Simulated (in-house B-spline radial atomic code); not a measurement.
A calculation on Md+: its settings, and results tabulated from the run. Level of theory: Dirac-Kohn-Sham LDA PW92, spherical fractional occupations, Fermi nucleus of rms radius 5.89206 fm; calculated with a B-spline radial code for spherical atoms.

Command:
```bash
python run_scf.py task.json out
```
Settings (nuclear radius in fm, mass in u):
```
Z                101
configuration    [Rn] 5f13 7s1
hamiltonian      dirac
method           lda,pw
spin_polarised   False
nucleus          fermi
rms_radius       5.89206
atomic_mass      258.09843
speed_of_light   137.035999084
```

Output (hartree, bohr):
```
 radial grid: 80 intervals, B-splines of order 8, outer radius 60 bohr

 iter        energy (Eh)    residual
    1      -35790.229309    2.37e+00
    2      -35786.866414    3.60e-01
    3      -35790.924615    2.81e-01
    4      -35793.063244    1.16e-01
    5      -35791.676494    2.32e-01
    6      -35793.602144    1.33e-02
    7      -35793.607496    3.58e-03
    8      -35793.607961    1.09e-03
    9      -35793.608006    1.42e-05
   10      -35793.608006    7.92e-07

 total energy                    -35793.60801
 kinetic                           46381.6215
 electron-nucleus                 -94779.3566
 Hartree                           13158.5409
 exchange-correlation               -554.4138

 first-order corrections (not in the total)
   Gaunt                            59.4329
   retardation                      -6.1882
   frequency dependence             -1.5631
   self-energy                      51.5565
   Uehling                         -15.0239
   Wichmann-Kroll                    0.8804
   recoil                            0.0408

 orbital      occ     eigenvalue          <r>       <r^2>       <1/r>       <r^4>     <1/r^3>       r_max    small
 1s1/2      2.000     -5353.1709    0.0118219  0.00019923     146.246 1.17592e-07           -    0.006784  1.59e-01
 2s1/2      2.000     -1037.3832    0.0486845   0.0028849     37.8607  1.5133e-05           -     0.04186  3.82e-02
 2p1/2      2.000     -1005.6076    0.0387825   0.0019354     37.9698 8.33426e-06           -     0.02891  3.85e-02
 2p3/2      4.000      -779.5319    0.0503156  0.00308944     25.4107 1.88169e-05     49853.1      0.0391  3.11e-02
 3s1/2      2.000      -269.5002     0.127437   0.0187639     13.6005 0.000537759           -      0.1189  1.33e-02
 3p1/2      2.000      -254.5187     0.118869     0.01664     13.5438 0.000445627           -      0.1092  1.33e-02
 3p3/2      4.000      -201.1757     0.139486   0.0226539     10.2022 0.000803782     12888.1      0.1292  1.11e-02
 3d3/2      4.000      -177.4754     0.119569   0.0167856     10.1094 0.000495843      2317.2     0.09853  1.10e-02
 3d5/2      6.000      -167.2981     0.125472   0.0183557     9.50802 0.000582592     1678.02      0.1037  1.05e-02
 4s1/2      2.000       -72.2978     0.274736   0.0854148     5.83683    0.010441           -      0.2635  5.00e-03
 4p1/2      2.000       -65.2678     0.271309   0.0840034      5.7374   0.0103343           -      0.2583  4.91e-03
 4p3/2      4.000       -50.7133     0.310571    0.109589     4.58938   0.0174128     3579.01      0.2961  4.06e-03
 4d3/2      4.000       -39.5825     0.303845    0.106349     4.42009   0.0172894     616.752      0.2825  3.85e-03
 4d5/2      6.000       -37.0130     0.315009    0.114066     4.20707   0.0198096     432.776      0.2928  3.65e-03
 5s1/2      2.000       -16.8404     0.556422    0.346541     2.66127    0.167762           -      0.5342  1.76e-03
 5p1/2      2.000       -13.9020     0.571968    0.367843     2.55188     0.19222           -       0.544  1.66e-03
 5p3/2      4.000       -10.0757      0.65455    0.481347     2.10748      0.3301     933.799      0.6191  1.33e-03
 4f5/2      6.000       -22.3289     0.297119    0.102535     3.97309   0.0181715     112.863      0.2435  3.31e-03
 4f7/2      8.000       -21.6106     0.302427    0.106076     3.89336   0.0193762     104.179       0.248  3.23e-03
 5d3/2      4.000        -5.7704     0.713914     0.57936     1.88802    0.504466     138.334      0.6537  1.11e-03
 5d5/2      6.000        -5.2071     0.742207    0.626253     1.80035    0.591452     94.9187      0.6771  1.03e-03
 6s1/2      2.000        -2.5219      1.23216     1.69966     1.09757     4.19668           -        1.12  4.20e-04
 6p1/2      2.000        -1.6459      1.37357     2.12921    0.972119     6.87302           -       1.212  3.35e-04
 6p3/2      4.000        -1.0714      1.66897     3.15544    0.773506     15.4714     126.958        1.44  2.23e-04
 5f5/2      5.571        -0.5006      1.06629     1.41294      1.2671     4.69968     13.1603      0.7976  5.53e-04
 5f7/2      7.429        -0.4216      1.11244     1.55597     1.22101     6.03107     11.6132      0.8154  5.19e-04
 7s1/2      1.000        -0.3671      3.41589     13.1084    0.366112     258.691           -       2.964  4.94e-05
```

Time taken, with all properties: 2.5 s on 1 thread of Arm Neoverse V2, on a shared host.

For the Dirac Hamiltonian the kinetic term is c α·p + (β - 1)c².
